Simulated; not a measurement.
The gradient vanishes at this geometry of H6S2Si2 (drawn as [SiH3]SS[SiH3]).

```xyz
10

Si     1.8617     0.2686     1.6707
S      0.4081     0.9490     0.2391
S     -0.4124    -0.9495    -0.2350
Si    -1.8613    -0.2687    -1.6712
H      2.5341     1.5298     2.1044
H      2.8427    -0.6667     1.0426
H      1.2039    -0.4074     2.8291
H     -1.1996     0.4032    -2.8297
H     -2.8407     0.6705    -1.0465
H     -2.5364    -1.5289    -2.1036
```
Charge 0, spin multiplicity 1.

Q: A frequency calculation with PBE/def2-TZVP, restricted follows. What does it show?

A: First-order saddle, 50i cm⁻¹. Modes (cm⁻¹): 50i, 92, 123, 143, 143, 444, 483, 502, 576, 584, 590, 632 (the lowest ones). The lowest imaginary mode moves mainly H6, H9, H7, H8, S2. Stepping along it and relaxing lowers the energy by 15.23 kJ/mol: the bonds are kept (that point against this one: another conformation, Si–S–S–Si torsions 97° against 180°), and the point group is then C2 (minimum).
